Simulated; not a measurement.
Basis-set extrapolation for C₂H₄FNOSi, SMILES `OC(F)=C=N[SiH3]` (PBE0-D4/def2-TZVP geometry, frozen core). Multiplicity 1, RHF reference.

```tsv
	def2-TZVPP	def2-QZVPP
HF	-595.824557	-595.847184
MP2 correlation	-1.102745	-1.188805
CCSD(T) correlation	-1.178396	not run
```

Energies in hartree. Use E(X) = E(∞) + A·exp(−7.88·√X) for Hartree–Fock and E(X) = E(∞) + B·X^(−2.97) for correlation, with X = 3 and 4, and add CCSD(T) minus MP2 of the smaller set to the MP2 limit.

Q: What is the CCSD(T) energy at the basis-set limit?

A: HF limit: -595.847184 + (-0.022627) × 0.13774 = -595.85030. MP2 limit: -1.188805 + (-0.086060) × 0.74074 = -1.25255. Higher-order term: -1.178396 − (-1.102745) = -0.07565. Total: -597.17850 hartree, 460.9 kJ/mol below CCSD(T)/def2-TZVPP.

Wall-clock times of runs on this molecule (10 atoms): PBE0-D4/def2-TZVPP single point, 2.4 s; CCSD(T)/def2-TZVPP single point, 3 min. They ran on 4 threads of Arm Neoverse V2. The hosts were shared, and the program was a development build.
